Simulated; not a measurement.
A set of 12 reactions (substitution), with CCSD(T)/CBS values in kJ/mol:

```csv
reaction,ΔE
`CBC(F)S` + H₂S → `FC(S)S` + `BC`,76.1
`BCC(Cl)Br` + H–F → `BCC(F)Cl` + HBr,16.3
`COC1=CC1` + `N[SiH](N)[SiH3]` → `CN[SiH](N)[SiH3]` + `OC1=CC1`,2.1
`OCSP` + `NCS` → `NCSCO` + `PS`,-17.3
`[SiH3]C1O[SiH2]1` + NH₃ → `NC1O[SiH2]1` + SiH₄,44.7
`[CH3][GeH]([CH3])[Cl]` + `OB[SiH3]` → `COB[SiH3]` + `[CH3][GeH2][Cl]`,88.3
`O[CH](F)[GeH2][F]` + `[SiH3]S` → `OC(F)S[SiH3]` + `[F][GeH3]`,7.2
`C=C(N)Br` + HI → `C=C(N)I` + HBr,-8.6
`COCCOCCOC` + H–F → `COCCF` + `COCCO`,-3.0
`CCCCOC` + `O[Si]F` → `CO[Si]F` + `CCCCO`,14.6
`CCC(C)(C)O` + H₂S → `CCC(C)(C)S` + H₂O,-26.8
`O=C[NH][SnH2][OH]` + `OC(F)(F)F` → `O=COC(F)(F)F` + `[NH2][SnH2][OH]`,82.9
```

Isolated molecules relaxed with PBE0-D4/def2-TZVP; ΔE leaves out vibrations. CBS: MP2 limit from def2 TZ/QZ plus the TZ coupled-cluster correction, frozen cores. This one scheme is used for every species. Functionals use def2-TZVPP. def2 core potentials past Kr. For Br, Ge, I, Sn outer-core shells are correlated without core-valence functions, which leaves a few kJ/mol of doubt a bond. Scalar relativity is left out up to krypton. One conformer a species, not always the lowest. Close contacts that the SMILES don't draw, and that count in the energies: S···B 2.17 Å in `CBC(F)S`.

(1) Give the mean, mean absolute and largest difference (level minus CCSD(T)/CBS, kJ/mol) for: PBE-D4, r2SCAN-D4, PBE0-D4, ωB97X-V, ωB97M-V, B2PLYP, PBE, HF/def2-TZVPP, MP2/def2-TZVPP, CCSD(T)/def2-TZVPP, MP2/def2-QZVPP, SCS-MP2/def2-QZVPP, HF/CBS(def2), CCSD/CBS(def2). (Estimate.)

The largest T1 diagnostic in the set is 0.016, for `O=C[NH][SnH2][OH]` (customary mark 0.02).

CCSD(T)/CBS is a level of theory with its own doubt, and the functionals carry their triple-zeta basis error, so these figures describe this set and don't rank the functionals.

Results:

(1) Computed: 
```csv
level,mean,mean absolute,largest
PBE-D4,-2.0,5.9,12.4
r2SCAN-D4,-1.7,6.6,-18.3
PBE0-D4,-1.3,5.2,-11.0
ωB97X-V,-2.9,6.4,-19.5
ωB97M-V,-1.6,4.6,-16.1
B2PLYP,-2.4,5.7,-14.0
PBE,-3.1,7.6,-18.7
HF/def2-TZVPP,-6.4,14.6,-35.1
MP2/def2-TZVPP,1.7,3.3,8.9
CCSD(T)/def2-TZVPP,0.1,2.7,-6.2
MP2/def2-QZVPP,1.5,3.9,12.4
SCS-MP2/def2-QZVPP,-0.9,1.7,-5.4
HF/CBS(def2),-6.8,14.6,-35.2
CCSD/CBS(def2),-0.5,1.9,-4.5
```

Wall times of runs on species here (2 to 23 atoms): PBE-D4/def2-TZVPP single point (45 runs), 0.2 to 6.5 s each on 2 to 5 threads, plus one NVIDIA H100 GPU for 5 of the runs; B97M-V/def2-TZVPP single point (35 runs), 0.45 to 17 s each on 2 to 5 threads, plus one NVIDIA H100 GPU for 3 of the runs; PBE0-D4/def2-TZVP relaxation (45 runs), 0.6 to 86 s each on 2 to 5 threads, plus one NVIDIA H100 GPU for 6 of the runs; PBE0-D4/def2-TZVP vibrational analysis (32 runs), 0.8 s to 4.5 min each on 2 to 4 threads. They ran on various AMD EPYC, Arm Neoverse and Intel Xeon processors (where recorded). Some hosts and some GPUs were shared with other jobs. The program was a development build.
